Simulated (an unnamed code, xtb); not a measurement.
One start relaxed at several levels (xtb for GFN2-xTB, else the unnamed code in def2-TZVP; the unnamed code runs restricted): Cl2H4OSi2 (intended: SMILES O[Si]([SiH3])(Cl)Cl), every atom displaced at random, sigma 0.30 A.

```xyz
9

O      0.0477    -2.4911     0.4333
Si     0.0353    -0.6707     0.8926
Si    -0.3956     1.0149    -1.0233
Cl     2.1502    -0.2424     1.6933
Cl    -1.0030    -0.1432     2.6231
H      0.9131    -2.0214    -0.7764
H      0.5171     0.9669    -2.1232
H     -0.2920     2.5002    -0.2270
H     -1.9729     1.0869    -1.4924
```
Charge 0, spin multiplicity 1.

Bonds are judged by distance (1.2 times the sum of covalent radii, 1.32 for bridging hydrogen, 1.5 where pieces are held stiffly; atoms across a flat four-ring of two O, N, S or halogen bridges, and doubly bridged s-block atoms, are not joined).

```csv
level,first stationary point,lowering from it (kcal/mol),final structure,point group,Cl–Si bonds (Å),O–Si bonds (Å),Si–Si bonds (Å),lowest mode (cm⁻¹),"rough cost (core-s, shared machine)"
GFN2-xTB,minimum,0.0,same bonds,C1,2.040,1.621,2.306,24,-
PBE,minimum,0.0,same bonds,Cs,2.075,1.647,2.341,92,500
PBE0,minimum,0.0,same bonds,Cs,(withheld),(withheld),(withheld),95,1000
```

**Question.** Estimate the withheld PBE0 entries.

**Answer.** 
- PBE0, Cl–Si bonds (Å): 2.057
- PBE0, O–Si bonds (Å): 1.628
- PBE0, Si–Si bonds (Å): 2.331
